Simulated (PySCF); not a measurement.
# Polarisability and C₆ of At²⁺ (astatine, charge +2)

[Xe] 4f14 5d10 6s2 6p3, high-spin 4S determinant. All numbers are calculated (PySCF 2.14, a scalar-relativistic core potential, in aug-cc-pwCVTZ-PP with ECP60MDF (8s7p6d4f1g, 96 functions)). Coupled (time-dependent) response in atomic units; α is the mean over directions.

```tsv
method	mean α (bohr³)	C₆ (like pair)	S(−4)
LC-wPBE	15.65	129.4	41.99
```

S(−4) is the Cauchy moment in α(ω) = α(0) + S(−4) ω² + …

α(iu) at LC-wPBE:

```csv
u (hartree),α(iu) (bohr³)
0,15.65
0.0500,15.54
0.100,15.24
0.200,14.16
0.300,12.71
0.500,9.773
0.750,7.031
1.00,5.280
1.50,3.374
2.00,2.403
3.00,1.432
5.00,0.6776
```

A single London oscillator, α(iu) = α/(1 + u²/ω²), gives C₆ = (3/4) ω α². Matching the computed C₆ needs ω = 4 × 129.4 / (3 × 15.65²) = 0.704 hartree.

For an ion, C₆ is the dispersion term alone; charge-induced terms of lower order in 1/R come first.

Energies and moments cover only the electrons outside the core potential. Spin-orbit coupling, which splits the p, d and f shells strongly at this Z, is absent. Spin-orbit coupling is strong in this species (close to jj coupling), so the high-spin LS determinant is a model state, not a physical level.
